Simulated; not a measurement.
Consider the ligand exchange at the Al–C bond: `[CH3][AlH][CH]=O` + H–F → `O=[CH][AlH][F]` + CH₄.

Calculated with an electronic-structure code (gas phase, PBE0-D4/def2-TZVP geometries, no zero-point term in ΔE). CBS: MP2 limit from def2 TZ/QZ plus the TZ coupled-cluster correction, frozen cores. This one scheme is used for every species. DFT in def2-TZVPP. Each species was taken in one conformer, which may not be the lowest.

`[CH3][AlH][CH]=O`:

```xyz
9

C     0.565    1.115    0.852
Al   -0.715   -0.224    0.272
C    -0.211   -1.328   -1.359
O     0.885   -1.154   -1.847
H     0.145    2.123    0.763
H     1.479    1.075    0.255
H     0.833    0.984    1.905
H    -2.106   -0.497    0.997
H    -0.876   -2.093   -1.837
```

H–F:

Z-matrix (Å, degrees):
```
F
H 1 0.920
```

`O=[CH][AlH][F]`:

Cartesian coordinates in Å:
```
O -0.225 -0.314 -1.892
C -0.552 0.276 -0.885
Al 0.464 -0.222 0.781
F 0.082 0.534 2.197
H -1.371 1.032 -0.951
H 1.602 -1.306 0.751
```

CH₄:

Z-matrix (Å, degrees):
```
C
H 1 1.090
H 1 1.090 2 109.5
H 1 1.090 2 109.5 3 -120.0
H 1 1.090 2 109.5 3 120.0
```

Question: Is it downhill or uphill in electronic energy at CCSD(T)/CBS, and by how much? (Estimate.)

Answer: the program gave: Downhill: ΔE = -193.2 kJ/mol.

Question: What do these levels give: BLYP-D4, r2SCAN0-D4, ωB97M-V, PBE, PBE0, r2SCANh, RPA@PBE/def2-TZVPP, MP2/def2-SVP, MP2/def2-TZVPP, HF/def2-QZVPP, MP2/CBS(def2), CCSD/CBS(def2)? (Estimate.)

Answer: the program gave: BLYP-D4 -201.7, r2SCAN0-D4 -195.9, ωB97M-V -195.0, PBE -190.9, PBE0 -189.5, r2SCANh -198.5, RPA@PBE/def2-TZVPP -193.3, MP2/def2-SVP -208.9, MP2/def2-TZVPP -196.7, HF/def2-QZVPP -212.5, MP2/CBS(def2) -195.4, CCSD/CBS(def2) -195.3 kJ/mol.

Question: What do rigid-rotor, harmonic-oscillator terms from PBE0-D4/def2-TZVP frequencies (298.15 K, 1 bar) make of the CCSD(T)/CBS value? (Best estimate.)

Answer: The calculation gave: ΔZPE = +7.2 kJ/mol, ΔH = -188.2 kJ/mol, ΔS = -21 J/(mol·K), ΔG = -181.9 kJ/mol. Modes under 50 cm⁻¹ make the entropy rough.

Largest T1 diagnostic among the species: 0.015.

The D4 term adds +4.7 kJ/mol with B3LYP and +2.6 kJ/mol with PBE0; it sums over pairs of atoms, weighted by their polarisabilities, and B3LYP, whose exchange is more repulsive, gets the larger term. In def2-TZVPP, CCSD(T) changes the Hartree–Fock value by +16.2 kJ/mol (the triples alone add +2.0 kJ/mol) and MP2 changes it by +14.1 kJ/mol.

B3LYP here is the variant with VWN-RPA as its local correlation; programs differ in this.

Wall times of runs on species here (2 to 9 atoms): CCSD(T)/def2-SVP single point (4 runs), 0.15 to 2.8 s each; PBE0-D4/def2-TZVPP single point (4 runs), 0.15 to 2.9 s each; CCSD(T)/def2-QZVPP single point (2 runs), 0.75 to 4.8 s each; wB97M-V/def2-TZVPP single point (4 runs), 0.55 to 12 s each; MP2/def2-QZVPP single point (2 runs), 9.5 to 20 s each; PBE0-D4/def2-TZVP vibrational analysis (4 runs), 1.2 s to 2.2 min each. They ran on 2 threads of Arm Neoverse V1 (where recorded). Some hosts were shared, and the program was a development build.
